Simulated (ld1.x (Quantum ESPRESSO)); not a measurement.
## Building the PAW potential for protactinium (PBEsol, scalar-relativistic).

Pa (Z = 91), PAW, made with ld1.x (Quantum ESPRESSO) 7.5 (PBEsol, scalar-relativistic). Core [Xe] 4f14, reference 5d10 5f2 6s2 6p6 6d1 7s2 7p0. Waves: 6s (bound): rcut 0.50, rcutus 0.60 bohr; 7s (bound): rcut 0.50, rcutus 0.60 bohr; 6p (bound): rcut 2.40, rcutus 2.85 bohr; 7p (bound, empty): rcut 2.40, rcutus 2.85 bohr; 5d (bound): rcut 1.25, rcutus 1.60 bohr; 6d (bound): rcut 1.25, rcutus 1.60 bohr; 5f (bound): rcut 0.90, rcutus 1.20 bohr; 5f channel at 4.75 Ry: rcut 0.90, rcutus 1.20 bohr. Local part: all-electron potential smoothed inside 1.05 bohr (lloc = -1). Core correction: Bessel-smoothed model core inside 0.35 bohr. Augmentation charge: PSQ, inside the norm-conserving radii.

(1) Does the generator finish with these settings?

## Answers

(1) No. ld1.x (Quantum ESPRESSO) 7.5 stopped with "new_paw_hamiltonian: negative rho": the pseudo-density turned negative during the self-consistent test, most likely because a state had been found with a wrong node count and its wave set to zero before. The 6s radius of 0.60 bohr lies inside the outermost node of the all-electron wave at 0.80 bohr. Before that it printed "Warning: n=1, l=0 expected 0 nodes, found 2".

Cost: the calculation behind this lasted 0.75 s of wall time on one thread (processor not recorded).
